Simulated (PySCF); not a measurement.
C2HCl2, SMILES ClC=[C]Cl (connectivity only; charge and spin as stated), charge +1, multiplicity 1.

Geometry: PBE0-D3(BJ)/def2-SVP. The spin state was assumed, not searched. The isomer is the one that the SMILES or the coordinates give; other isomers of the formula were not compared.

These are SMD-B3LYP/6-31G* (PySCF) values and carry that method's errors.

Solvation free energies are E(SMD) − E(gas) at the gas-phase geometry, for 1 M in both phases.

Problem. Rank water, 1-octanol, dichloromethane by solvation free energy, most negative first.

Solution. water (-57.4 kcal/mol), dichloromethane (-55.1 kcal/mol), 1-octanol (-54.7 kcal/mol)
